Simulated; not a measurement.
Reactions of `C#C[BH][ZnH]`.

Isolated molecules relaxed with PBE0-D4/def2-TZVP; ΔE leaves out vibrations. CCSD(T)/CBS adds triple-zeta CCSD(T) − MP2 to the extrapolated MP2 energy (def2 sets, frozen cores). This one scheme is used for every species. Double bonds are as drawn, so ΔE can hold a change between cis and trans. Functionals use def2-TZVPP. For Ga outer-core shells are correlated without core-valence functions, which leaves a few kJ/mol of doubt a bond. Scalar relativity is left out up to krypton. Each species was taken in one conformer, which may not be the lowest.

```tsv
reaction	B2PLYP (kJ/mol)	CCSD/CBS(def2) (kJ/mol)	r2SCAN-D4 (kJ/mol)
`C#C[BH][ZnH]` + silanol → `[SiH3][O][ZnH]` + `BC#C`	-96	-98	-89
`C#C[BH][ZnH]` + `OC(F)F` → `FC(F)[O][ZnH]` + `BC#C`	-95	-96	-90
`C#C[BH][ZnH]` + `OCF` → `FC[O][ZnH]` + `BC#C`	-84	-85	-81
`C#C[BH][ZnH]` + H₂O → `C#CBO` + `[ZnH2]`	-158	-151	-154
`C#C[BH][ZnH]` + `CO[CH2][GaH2]` → `CO[CH2][GaH][ZnH]` + `BC#C`	-60	-64	-59
`C#C[BH][ZnH]` + `C/C=C\F` → `C/C=[C](/F)[ZnH]` + `BC#C`	-4	-3	-1
`C#C[BH][ZnH]` + PH₃ → `C#CBP` + `[ZnH2]`	-43	-41	-48
`C#C[BH][ZnH]` + H₂ → `BC#C` + `[ZnH2]`	-37	-36	-28
```

Question: Give the CCSD(T)/CBS values in the same order. (An estimate is asked.)

Answer: Computed: -96, -94, -84, -150, -63, -4, -42, -31 kJ/mol.

Largest T1 diagnostic: 0.017, for `C#CBP`.

Wall-clock times of runs on species here (2 to 12 atoms): PBE0-D4/def2-TZVPP single point (18 runs), 0.05 to 4.7 s each on 2 to 4 threads, plus one NVIDIA H100 GPU for one of the runs; PBE0-D4/def2-TZVP vibrational analysis (14 runs), 0.15 s to 2.5 min each on 2 to 4 threads. They ran on various AMD EPYC and Arm Neoverse processors (where recorded). Some hosts and some GPUs were shared, and the program was a development build.
